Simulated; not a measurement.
CH4ClInOS, SMILES `C[O][In]([SH])[Cl]`, charge 0, multiplicity 1.

Question: Give a relaxed structure at PBE0-D4/def2-TZVP (the Gaussian-basis code of the program). (An estimate is asked.)

Answer: Computed: 
```xyz
9

C     1.6632    0.1189   -0.3495
O     0.5132    0.4570    0.3906
In   -1.2609   -0.2936    0.0053
S    -3.1379    0.2745    1.3025
Cl   -1.3538   -1.7390   -1.8043
H     2.1530    1.0356   -0.6957
H     2.3704   -0.4265    0.2858
H     1.4548   -0.5026   -1.2291
H    -2.4020    1.0757    2.0945
```
This is one stationary point; other conformers may exist.

Wall times of runs on this molecule (9 atoms): PBE0-D4/def2-TZVP relaxation, 1.9 min; PBE0-D4/def2-TZVP vibrational analysis, 2.9 min. They ran on 4 threads of Arm Neoverse V2. The hosts were shared, and the program was a development build.
